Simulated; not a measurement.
## C2H2Be2O: structure from calculated spectroscopic constants

These gas-phase data were calculated for one isomer of C2H2Be2O at r2SCAN-D4/def2-SVP (harmonic, unscaled wavenumbers; equilibrium rotational constants with average atomic masses):

| Quantity | Value |
| --- | --- |
| rotational constants | 10.56, 4.361, 3.087 GHz |
| all wavenumbers above 1500 cm⁻¹ | 2237, 2192, 2185 |

Candidates:

(1) `[BeH][O][Be][C]#C`, a singlet
(2) `[BeH][C]([BeH])=C=O`, a singlet

Q: Which candidate do the data belong to?

A: Candidate (2). No mode falls between 3300 and 3560 cm⁻¹, where the ≡C–H stretch of (1) would stand.

The same quantities for all candidates:

```tsv
	rotational constants (GHz)	wavenumbers above 1500 cm⁻¹	E above the lowest, r2SCAN-D4/def2-SVP (kcal/mol)
(1)	1.885	3450, 2213, 2127, 1503	0.0
(2)	10.56, 4.361, 3.087	2237, 2192, 2185	45.4
```

Harmonic stretches to hydrogen usually lie a few per cent above observed fundamentals. Programs: an electronic-structure code.

Run times: 4 timed runs behind this (inputs of 7 atoms) took 31 s to 2 min of wall time each, on one thread of Arm Neoverse N1. The hosts were shared, and the program was a development build.
